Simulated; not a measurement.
Relaxation of Al(Me)(OSiH3)2 (intended: SMILES [CH3][Al]([O][SiH3])[O][SiH3]; torsions set: O6-Al1-C2-H3 = 60 deg). Method: PBE0/def2-TZVP, restricted.

Input:
```yaml
crystal:
  periodic: [false, false, false]
  atoms:
    - { symbol: Al, position_ang: [0.2365, 0.3528, 0.3193] }
    - { symbol: C, position_ang: [1.1195, 1.7074, 1.469] }
    - { symbol: H, position_ang: [0.3972, 2.2538, 2.0754] }
    - { symbol: H, position_ang: [1.6751, 2.4266, 0.8658] }
    - { symbol: H, position_ang: [1.8395, 1.2413, 2.1424] }
    - { symbol: O, position_ang: [-0.9075, 0.8249, -0.818] }
    - { symbol: Si, position_ang: [-2.0067, 1.2239, -1.9467] }
    - { symbol: H, position_ang: [-3.3245, 0.9083, -1.3909] }
    - { symbol: H, position_ang: [-1.7342, 0.4524, -3.1597] }
    - { symbol: H, position_ang: [-1.8438, 2.6617, -2.1799] }
    - { symbol: O, position_ang: [0.6013, -1.2833, 0.4453] }
    - { symbol: Si, position_ang: [0.9197, -2.8765, 0.525] }
    - { symbol: H, position_ang: [-0.333, -3.5553, 0.8659] }
    - { symbol: H, position_ang: [1.93, -3.0515, 1.5736] }
    - { symbol: H, position_ang: [1.4305, -3.2869, -0.7861] }
basis:
  gaussian: { orbitals: def2-TZVP }
hamiltonian:
  xc: pbe0
magnetization:
  spin_polarized: false
relax:
  f_tol: 0.004
  max_steps: 150
  escape_saddle: false
```

Output:

```
[...]
these checks for a lower state are left out or cut short: starts, cluster_reference, orbital_swaps, neighbouring_geometries, increment
integrals: 0.24 GiB planned
1693 factors; their error is unknown
mean field: 1.91 GiB planned
mean field -27622.82511635 eV, -1015.1200996024 hartree, gradient 2.5e-5 eV, S^2 0.000000; 0 other end points of the search recorded, 0 dependent functions left out
the calculation of the forces begins
reference -27622.82516280 eV, -1015.1201013095 hartree; 36, 36 occupied and 222, 222 virtual orbitals, 1693 factors
relax step  19: F+E_penalty+E_count = -27622.82511635 eV  Δ(F+E_penalty+E_count) = -1.031e-5 eV  max|allowed force component| = 5.179e-3 eV/Å  Δτ_max = 0.0096 Å  (31 SCF iters, accepted)
these checks for a lower state are left out or cut short: starts, cluster_reference, orbital_swaps, neighbouring_geometries, increment
integrals: 0.24 GiB planned
1693 factors; their error is unknown
mean field: 1.91 GiB planned
mean field -27622.82512852 eV, -1015.1201000497 hartree, gradient 2.4e-5 eV, S^2 0.000000; 0 other end points of the search recorded, 0 dependent functions left out
the calculation of the forces begins
reference -27622.82517496 eV, -1015.1201017563 hartree; 36, 36 occupied and 222, 222 virtual orbitals, 1693 factors
relax step  20: F+E_penalty+E_count = -27622.82512852 eV  Δ(F+E_penalty+E_count) = -1.217e-5 eV  max|allowed force component| = 3.774e-3 eV/Å  Δτ_max = 0.0073 Å  (23 SCF iters, accepted)
these checks for a lower state are left out or cut short: starts, cluster_reference, orbital_swaps, neighbouring_geometries, increment
integrals: 0.24 GiB planned
1693 factors; their error is unknown
mean field: 1.91 GiB planned
mean field -27622.82516390 eV, -1015.1201013499 hartree, gradient 2.6e-5 eV, S^2 0.000000; 0 other end points of the search recorded, 0 dependent functions left out
the calculation of the forces begins
reference -27622.82521025 eV, -1015.1201030533 hartree; 36, 36 occupied and 222, 222 virtual orbitals, 1693 factors
relax step  21: F+E_penalty+E_count = -27622.82516390 eV  Δ(F+E_penalty+E_count) = -3.538e-5 eV  max|allowed force component| = 1.805e-2 eV/Å  Δτ_max = 0.0707 Å  (29 SCF iters, accepted)
these checks for a lower state are left out or cut short: starts, cluster_reference, orbital_swaps, neighbouring_geometries, increment
integrals: 0.24 GiB planned
1693 factors; their error is unknown
mean field: 1.92 GiB planned
mean field evaluation 160: about -27622.8252 eV, gradient 2.5e-5 eV
mean field -27622.82519507 eV, -1015.1201024953 hartree, gradient 2.5e-5 eV, S^2 0.000000; 0 other end points of the search recorded, 0 dependent functions left out
the calculation of the forces begins
reference -27622.82524143 eV, -1015.1201041990 hartree; 36, 36 occupied and 222, 222 virtual orbitals, 1693 factors
relax step  22: F+E_penalty+E_count = -27622.82519507 eV  Δ(F+E_penalty+E_count) = -3.117e-5 eV  max|allowed force component| = 9.347e-3 eV/Å  Δτ_max = 0.0098 Å  (31 SCF iters, accepted)
these checks for a lower state are left out or cut short: starts, cluster_reference, orbital_swaps, neighbouring_geometries, increment
integrals: 0.24 GiB planned
1693 factors; their error is unknown
mean field: 1.91 GiB planned
mean field -27622.82522347 eV, -1015.1201035390 hartree, gradient 1.1e-5 eV, S^2 0.000000; 0 other end points of the search recorded, 0 dependent functions left out
the calculation of the forces begins
reference -27622.82526983 eV, -1015.1201052426 hartree; 36, 36 occupied and 222, 222 virtual orbitals, 1693 factors
relax step  23: F+E_penalty+E_count = -27622.82522347 eV  Δ(F+E_penalty+E_count) = -2.840e-5 eV  max|allowed force component| = 4.920e-3 eV/Å  Δτ_max = 0.0087 Å  (24 SCF iters, accepted)
these checks for a lower state are left out or cut short: starts, cluster_reference, orbital_swaps, neighbouring_geometries, increment
integrals: 0.24 GiB planned
1693 factors; their error is unknown
mean field: 1.91 GiB planned
mean field -27622.82528492 eV, -1015.1201057975 hartree, gradient 2.5e-5 eV, S^2 0.000000; 0 other end points of the search recorded, 0 dependent functions left out
the calculation of the forces begins
reference -27622.82533128 eV, -1015.1201075009 hartree; 36, 36 occupied and 222, 222 virtual orbitals, 1693 factors
relax step  24: F+E_penalty+E_count = -27622.82528492 eV  Δ(F+E_penalty+E_count) = -6.146e-5 eV  max|allowed force component| = 9.910e-3 eV/Å  Δτ_max = 0.0429 Å  (29 SCF iters, accepted)
these checks for a lower state are left out or cut short: starts, cluster_reference, orbital_swaps, neighbouring_geometries, increment
integrals: 0.24 GiB planned
1693 factors; their error is unknown
mean field: 1.92 GiB planned
mean field -27622.82272593 eV, -1015.1200117561 hartree, gradient 1.3e-5 eV, S^2 0.000000; 0 other end points of the search recorded, 0 dependent functions left out
the calculation of the forces begins
reference -27622.82277249 eV, -1015.1200134671 hartree; 36, 36 occupied and 222, 222 virtual orbitals, 1693 factors
relax step  25: F+E_penalty+E_count = -27622.82272593 eV  Δ(F+E_penalty+E_count) = +2.559e-3 eV  max|allowed force component| = 1.580e-1 eV/Å  Δτ_max = 0.1952 Å  (29 SCF iters, rejected (line search))
these checks for a lower state are left out or cut short: starts, cluster_reference, orbital_swaps, neighbouring_geometries, increment
integrals: 0.24 GiB planned
1693 factors; their error is unknown
mean field: 1.91 GiB planned
mean field -27622.81203020 eV, -1015.1196186954 hartree, gradient 2.5e-5 eV, S^2 0.000000; 0 other end points of the search recorded, 0 dependent functions left out
the calculation of the forces begins
reference -27622.81207669 eV, -1015.1196204037 hartree; 36, 36 occupied and 222, 222 virtual orbitals, 1693 factors
relax step  26: F+E_penalty+E_count = -27622.81203020 eV  Δ(F+E_penalty+E_count) = +1.325e-2 eV  max|allowed force component| = 5.689e-1 eV/Å  Δτ_max = 0.0172 Å  (30 SCF iters, rejected (line search))
these checks for a lower state are left out or cut short: starts, cluster_reference, orbital_swaps, neighbouring_geometries, increment
integrals: 0.24 GiB planned
1693 factors; their error is unknown
mean field: 1.91 GiB planned
mean field evaluation 192: about -27622.8253 eV, gradient 1.2e-5 eV
mean field -27622.82532314 eV, -1015.1201072020 hartree, gradient 1.2e-5 eV, S^2 0.000000; 0 other end points of the search recorded, 0 dependent functions left out
the calculation of the forces begins
reference -27622.82536950 eV, -1015.1201089058 hartree; 36, 36 occupied and 222, 222 virtual orbitals, 1693 factors
relax step  27: F+E_penalty+E_count = -27622.82532314 eV  Δ(F+E_penalty+E_count) = -3.822e-5 eV  max|allowed force component| = 1.977e-3 eV/Å  Δτ_max = 0.0086 Å  (24 SCF iters, accepted)
integrals: 0.24 GiB planned
1693 factors; their error is unknown
mean field: 1.91 GiB planned
mean field -27622.82532314 eV, -1015.1201072020 hartree, gradient 1.4e-5 eV, S^2 0.000000; 1 other end points of the search recorded, 0 dependent functions left out
the calculation of the forces begins
reference -27622.82536950 eV, -1015.1201089058 hartree; 36, 36 occupied and 222, 222 virtual orbitals, 1693 factors
Total energy: -27622.82536950 eV, -1015.1201089058 hartree
Atom 0 at     0.311044     0.466576     0.410257 Å, force    -0.000516     0.000986     0.000059 eV/Å
Atom 1 at     1.169594     1.769241     1.552617 Å, force     0.000089     0.000256     0.000484 eV/Å
Atom 2 at     0.433683     2.277087     2.182999 Å, force    -0.000276    -0.000664    -0.000471 eV/Å
Atom 3 at     1.660588     2.545329     0.958584 Å, force    -0.000172    -0.000229    -0.000468 eV/Å
Atom 4 at     1.917218     1.313747     2.204579 Å, force    -0.000125    -0.000178    -0.000300 eV/Å
Atom 5 at    -0.835302     0.953147    -0.721968 Å, force     0.000681    -0.001488     0.001977 eV/Å
Atom 6 at    -1.950734     1.092795    -1.891832 Å, force    -0.000445     0.000292    -0.000586 eV/Å
Atom 7 at    -3.313315     0.895288    -1.327885 Å, force    -0.000105     0.001145     0.000254 eV/Å
Atom 8 at    -1.727126     0.079989    -2.959241 Å, force    -0.000331    -0.001209    -0.000455 eV/Å
Atom 9 at    -1.880149     2.446817    -2.503343 Å, force     0.000447     0.000738    -0.000166 eV/Å
Atom 10 at     0.680244    -1.171434     0.517167 Å, force    -0.000007     0.000954    -0.000140 eV/Å
Atom 11 at     0.843169    -2.782373     0.417060 Å, force     0.000351    -0.000471    -0.000598 eV/Å
Atom 12 at    -0.467728    -3.452604     0.633182 Å, force    -0.000172    -0.000176    -0.000042 eV/Å
Atom 13 at     1.797458    -3.264462     1.451271 Å, force     0.000152     0.000052     0.000650 eV/Å
Atom 14 at     1.360956    -3.169542    -0.923046 Å, force     0.000427    -0.000006    -0.000199 eV/Å
Dipole moment:     0.110948     0.162157     0.144807 e Å
```

Vibrations at the relaxed geometry, end of the output:

```
Atom 8 at    -1.727126     0.079989    -2.959241 Å, force    -0.000331    -0.001209    -0.000454 eV/Å
Atom 9 at    -1.880149     2.446817    -2.503343 Å, force     0.000446     0.000738    -0.000165 eV/Å
Atom 10 at     0.680244    -1.171434     0.517167 Å, force    -0.000011     0.000948    -0.000135 eV/Å
Atom 11 at     0.843168    -2.782373     0.417060 Å, force     0.000352    -0.000468    -0.000603 eV/Å
Atom 12 at    -0.467728    -3.452604     0.633182 Å, force    -0.000173    -0.000176    -0.000041 eV/Å
Atom 13 at     1.797458    -3.264462     1.451271 Å, force     0.000153     0.000052     0.000651 eV/Å
Atom 14 at     1.360956    -3.169542    -0.923046 Å, force     0.000426    -0.000007    -0.000196 eV/Å
Dipole moment:     0.110948     0.162158     0.144807 e Å
Vibrations: -16.21 -13.10 13.78 21.86 34.95 63.64 78.53 164.21 245.92 253.15 426.57 593.21 671.72 703.97 727.14 734.18 736.07 737.86 738.60 954.28 956.42 957.99 959.31 981.45 998.24 1141.62 1144.38 1227.59 1442.98 1445.32 2211.23 2212.57 2214.12 2214.70 2218.61 2220.68 3048.20 3122.19 3144.43 cm⁻¹, zero-point energy 2.588893 eV
```

Outcome: the intended bonds are there; probably a shallow saddle point (16i cm⁻¹, 13i cm⁻¹; another run reaches a lower structure with the same bonds). Bonds are judged by distance (1.2 times the sum of covalent radii, 1.32 for bridging hydrogen, 1.5 where pieces are held stiffly; atoms across a flat four-ring of two O, N, S or halogen bridges, and doubly bridged s-block atoms, are not joined).
